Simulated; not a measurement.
Results of a calculation; reference values are marked as such.
Rg I, configuration [Hg] 5f14 6p5 6d10 7s2 (a chosen configuration; the ground configuration is not known). Code: a radial shooting solver on a logarithmic mesh with Libxc functionals. Model: scalar-relativistic Kohn-Sham, BP86, spin-polarised, spherical densities, finite nucleus; open shells are filled with parallel spins first (spin-orbit coupling, left out, can overturn this in heavy ions); Fermi nuclear charge, rms radius 6.05 fm (estimated from 0.836 A^(1/3) + 0.57 fm).

Normalised radial functions P(r) = r R(r), r in bohr:

```
   r/bohr * 6p up (the largest magnitude, 1.03, reaches the edge; | marks zero)
0.0009797                             *
 0.001338                             *
 0.001829                             *
 0.002498                             |*
 0.003413                             |*
 0.004662                             |*
  0.00637                             | *
 0.008633                             |  *
  0.01179                             |   *
  0.01611                             |     *
  0.02201                             |     *
  0.03007                             |    *
  0.04108                             | *
  0.05612                         *   |
  0.07667                     *       |
   0.1047                       *     |
    0.142                             |  *
   0.1939                             |          *
   0.2649                             |    *
    0.362                 *           |
   0.4945               *             |
   0.6756                             |     *
   0.9229                             |                         *
    1.261                             |                          *
    1.723                             |              *
    2.334                             |    *
    3.189                             |*
    4.357                             *
    5.952                             *
    8.132                             *
```

6p up: eigenvalue -59.642 eV, 4 radial nodes at r = 0.0459, 0.130, 0.291, 0.625 bohr, <r> = 1.19 bohr, 90 % of the charge inside 1.69 bohr.

Time and hardware: the calculation behind this took 0.38 s of wall time on one thread of Arm Neoverse V2. The host was shared with other jobs.
